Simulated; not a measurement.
Computed with an electronic-structure code on PBE0-D4/def2-TZVP structures; ΔE is electronic, products minus reactants. CCSD(T)/CBS adds triple-zeta CCSD(T) − MP2 to the extrapolated MP2 energy (def2 sets, frozen cores). Functionals use def2-TZVPP. B3LYP here is the variant with VWN-RPA as its local correlation; programs differ in this. For Ge outer-core shells are correlated without core-valence functions, which leaves a few kJ/mol of doubt a bond. Scalar relativity is left out up to krypton. One conformer a species, not always the lowest.

`CO[SiH2][NH][GeH3]` + `CCO` → `CCO[SiH2]OC` + `[NH2][GeH3]`  (ligand exchange at the Si–N bond)

Problem. Is it downhill or uphill in electronic energy at CCSD(T)/CBS, and by how much? (An estimate is asked.)

Solution. The calculation gave: Downhill: ΔE = -0.38 eV.

Problem. What do these levels give: PBE0-D4, PBE0, B3LYP, HF/def2-TZVPP, MP2/def2-TZVPP, CCSD(T)/def2-TZVPP? (An estimate is asked.)

Solution. The program gave: PBE0-D4 -0.35, PBE0 -0.36, B3LYP -0.43, HF/def2-TZVPP -0.45, MP2/def2-TZVPP -0.38, CCSD(T)/def2-TZVPP -0.38 eV.

Largest T1 diagnostic among the species: 0.011.

In def2-TZVPP, CCSD(T) changes the Hartree–Fock value by +0.07 eV (the triples alone add +0.01 eV) and MP2 changes it by +0.07 eV.

Wall-clock times of runs on species here: PBE0-D4/def2-TZVP vibrational analysis (3 runs), 38 to 77 s each. They ran on 2 to 3 threads (processor not recorded), plus one NVIDIA H100 GPU for one of the runs. Some shared GPUs; development build.
